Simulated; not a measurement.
Reactions of `[OH][GeH2][NH]CF`.

Gas-phase electronic energies from the program, PBE0-D4/def2-TZVP geometries. CCSD(T)/CBS is the MP2 limit (def2-TZVPP, def2-QZVPP) plus CCSD(T) − MP2 in def2-TZVPP, frozen cores. This one scheme is used for every species, atoms too. Functionals use def2-TZVPP. Open shells (•) are unrestricted, without spin–orbit coupling. Spin–orbit coupling would lower the free atoms: a little for C, F, O; clearly for Ge. def2 core potentials past Kr. Bonds to Ge, I are less sure, by a few kJ/mol each and by 10 to 20 or more in all where they break to atoms, as the def2 sets lack core-valence functions. Scalar relativity is left out up to krypton. One conformer a species, not always the lowest.

```csv
reaction,HF/CBS(def2) (kJ/mol),PBE0-D4 (kJ/mol),ωB97X-V (kJ/mol),CCSD(T)/CBS(def2) (kJ/mol)
`[OH][GeH2][NH]CF` + H₂O → `[OH][GeH2][OH]` + `NCF`,-33,-18,-20,-13
`[OH][GeH2][NH]CF` → `N[CH2][GeH]([OH])[F]`,-81,-79,-78,-85
`[OH][GeH2][NH]CF` + HI → `[OH][GeH2][I]` + `NCF`,-80,-78,-68,-69
`[OH][GeH2][NH]CF` → `[CH2]F`• + `[NH][GeH2][OH]`•,292,430,441,447
`[OH][GeH2][NH]CF` → `N[CH](O)[GeH2][F]`,36,24,29,28
`[OH][GeH2][NH]CF` → C• + F• + Ge• + 6 H• + N• + O•,2605,3784,3827,3820
`[OH][GeH2][NH]CF` → `N[C](O)(F)[GeH3]`,141,116,122,129
`[OH][GeH2][NH]CF` + `N[SiH3]` → `[OH][GeH2][NH][SiH3]` + `NCF`,-14,-10,-8,-10
`[OH][GeH2][NH]CF` + `[OH][GeH2][CH2][SiH3]` → `[OH][GeH2][CH2][GeH2][OH]` + `FCN[SiH3]`,-28,-27,-26,-29
`[OH][GeH2][NH]CF` → `[CH]F` + `[NH2][GeH2][OH]`,334,407,391,381
```

Largest T1 diagnostic: 0.018, for `[CH]F`.

Wall-clock times of runs on species here (2 to 13 atoms): PBE0-D4/def2-TZVPP single point (18 runs), 0.2 to 14 s each on 2 to 4 threads, plus one NVIDIA H100 GPU for one of the runs; CCSD(T)/def2-TZVPP single point (18 runs), 0.3 s to 6.1 min each on 2 to 4 threads, plus one NVIDIA H100 GPU for one of the runs. They ran on various AMD EPYC and Arm Neoverse processors (where recorded). Some hosts and some GPUs were shared, so the times are rough. The program was a development build.
